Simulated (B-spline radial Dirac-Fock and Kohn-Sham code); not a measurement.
The V-like isoelectronic sequence (23 electrons), Z = 93 to 110

Method: relaxed Dirac-Fock hole states (ΔSCF) with Breit and QED corrections and a finite nucleus. Computed with a B-spline atomic structure program. Binding energies in eV, tabulated ground configurations ([Ar] 3d5 throughout). Correlation energy is missing from these numbers.

```
  ion       2s    2p3/2       3s  outermost level  NIST ionisation energy
Np⁷⁰⁺  27714.4  22888.1  10499.3      8577.8 (3d)               8480 ± 60
Pu⁷¹⁺  28523.8  23462.4  10810.8      8811.9 (3d)               8710 ± 60
Am⁷²⁺  29353.0  24044.1  11129.2      9049.3 (3d)               8950 ± 70
Cm⁷³⁺  30202.4  24633.2  11454.7      9289.9 (3d)               9180 ± 90
Bk⁷⁴⁺  31070.5  25230.0  11786.7      9533.8 (3d)               9420 ± 90
Cf⁷⁵⁺  31958.4  25834.3  12125.7      9781.0 (3d)              9660 ± 100
Es⁷⁶⁺  32867.4  26446.1  12472.0     10031.4 (3d)              9910 ± 110
Fm⁷⁷⁺  33797.3  27065.5  12825.6     10285.2 (3d)             10160 ± 120
Md⁷⁸⁺  34749.9  27692.5  13187.0     10542.2 (3d)             10410 ± 120
No⁷⁹⁺  35725.4  28327.1  13556.1     10802.5 (3d)             10660 ± 140
Lr⁸⁰⁺  36723.5  28969.4  13933.0     11066.1 (3d)             10920 ± 150
Rf⁸¹⁺  37747.0  29619.3  14318.4     11333.1 (3d)             11180 ± 160
Db⁸²⁺  38795.8  30276.8  14712.3     11603.3 (3d)             11440 ± 170
Sg⁸³⁺  39870.8  30942.1  15115.0     11876.9 (3d)             11710 ± 190
Bh⁸⁴⁺  40972.9  31615.0  15526.8     12153.7 (3d)             11980 ± 200
Hs⁸⁵⁺  42103.8  32295.6  15947.9     12434.0 (3d)             12250 ± 220
Mt⁸⁶⁺        ?        ?        ?                ?                       ?
Ds⁸⁷⁺  44449.5  33680.1  16818.2     13004.5 (3d)             12810 ± 250
```

Question: Fill in the row of Mt⁸⁶⁺.

Answer: 2s 43261.3, 2p3/2 32984.0, 3s 16378.1, outermost 12717.6 (3d), NIST 12530 ± 240 eV.

NIST's values are for the lowest levels; a dash marks a value that is missing or belongs to another shell. Their kind here: theoretical. Where a p, d or f shell is open in either ion the computed value averages over both j values and all terms, while the table refers to the lowest levels; that difference holds spin-orbit splitting (largest in heavy or highly charged ions), term energies where several electrons share open shells, and correlation, and it can reach 10 % or more.
